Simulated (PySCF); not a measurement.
# Ac⁶³⁺: ionisation energy

Ac⁶³⁺ [Ar] 3d8 (3F) → Ac⁶⁴⁺ [Ar] 3d7 (4F), as a difference of total energies. Calculation: PySCF 2.14, in an even-tempered Gaussian basis (17 s from 18 bohr⁻², ratio 2.5; 13 p from 24 bohr⁻², ratio 2.5; 7 d from 24 bohr⁻², ratio 2.5; 4 f from 94 bohr⁻², ratio 2.7; 3 g from 140 bohr⁻², ratio 2.7); the spin-free X2C one-electron Hamiltonian (Gaussian nucleus). Correlated levels: outer shells: [Ne] frozen; virtual orbitals above 40 to 60 times the deepest correlated orbital energy dropped. The calculations carry no spin-orbit coupling.

```csv
method,ionisation energy (eV)
UHF,7156.9
LDA,7155.7
PBE,7156.1
PBE0,7156.9
r2SCAN,7158.8
M06-L,7161.2
TPSSh,7154.3
MP2 (outer shells),7158.4
SCS-MP2 (outer shells),7158.3
```

Spin-orbit coupling is strong in these open shells (close to jj coupling). The scalar numbers leave it out and a first-order estimate fails, so it can dominate the gap to the real levels.

Breit and QED terms and the two-electron picture change are absent.

For comparison: 7088 ± 19 eV (theoretical estimate listed by NIST; NIST Atomic Spectra Database, ionization energies).
